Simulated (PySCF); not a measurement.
Isomers of C8H11N, from PBE0-D3(BJ)/def2-SVP geometry optimisation, gas phase (PySCF). One conformer each, no zero-point energy, no frequencies.

Task: Which isomer lies lowest at this level?
A. `[CH2:1]=[CH:2]/[CH:3]=[CH:4]/[CH:5]=[CH:6]/[CH:7]=[CH:8]/[NH2:9]` with C1–C2–C3–C4 180°, C3–C4–C5–C6 180°, C5–C6–C7–C8 180°: A = 17834, B = 387.4, C = 379.3 MHz, dipole 4.66 D
B. `[CH3:1][CH2:2][CH2:3][c:4]1[cH:5][cH:6][cH:7][n:8][cH:9]1` with C1–C2–C3–C4 180°, C2–C3–C4–C5 88°: A = 4480, B = 864.5, C = 775.4 MHz, dipole 2.43 D
C. `[CH3:1][CH2:2][c:3]1[cH:4][cH:5][c:6]([NH2:7])[cH:8][cH:9]1` with C1–C2–C3–C4 88°: A = 4402, B = 946.8, C = 837.8 MHz, dipole 1.66 D
D. `[CH3:1][CH2:2][CH2:3][c:4]1[cH:5][cH:6][n:7][cH:8][cH:9]1` with C1–C2–C3–C4 180°, C2–C3–C4–C5 89° (4-propylpyridine): A = 4562, B = 854.6, C = 770.6 MHz, dipole 2.76 D
E. `[CH3:1][CH2:2][CH2:3][c:4]1[cH:5][cH:6][cH:7][cH:8][n:9]1` with C1–C2–C3–C4 -63°, C2–C3–C4–C5 -83°: A = 3342, B = 1107, C = 978.2 MHz, dipole 1.79 D

Result: C. That is 4-ethylaniline, `CCc1ccc(N)cc1`, 5.8 kcal/mol below the next.

```tsv
SMILES	mapped SMILES	E (Eh)	relative (kcal/mol)	relative (kJ/mol)	dipole (D)
CCc1ccc(N)cc1	[CH3:1][CH2:2][c:3]1[cH:4][cH:5][c:6]([NH2:7])[cH:8][cH:9]1	-365.55641	0.0	0.0	1.66
CCCc1ccccn1	[CH3:1][CH2:2][CH2:3][c:4]1[cH:5][cH:6][cH:7][cH:8][n:9]1	-365.54719	5.8	24.2	1.79
CCCc1ccncc1	[CH3:1][CH2:2][CH2:3][c:4]1[cH:5][cH:6][n:7][cH:8][cH:9]1	-365.54536	6.9	29.0	2.76
CCCc1cccnc1	[CH3:1][CH2:2][CH2:3][c:4]1[cH:5][cH:6][cH:7][n:8][cH:9]1	-365.54461	7.4	31.0	2.43
C=C/C=C/C=C/C=C/N	[CH2:1]=[CH:2]/[CH:3]=[CH:4]/[CH:5]=[CH:6]/[CH:7]=[CH:8]/[NH2:9]	-365.47363	51.9	217.3	4.66
```

As drawn, the lowest has an aromatic ring, which the highest lacks; the highest has a C=C bond outside aromatic rings, which the lowest lacks.

Run times: 5 timed runs behind this (PBE0-D3(BJ)/def2-SVP geometry optimisation; inputs of 20 atoms) took 64 s to 2.5 min of wall time each (median 70 s), on one thread of Arm Neoverse V1 or Arm Neoverse V2. The hosts were shared with other jobs.
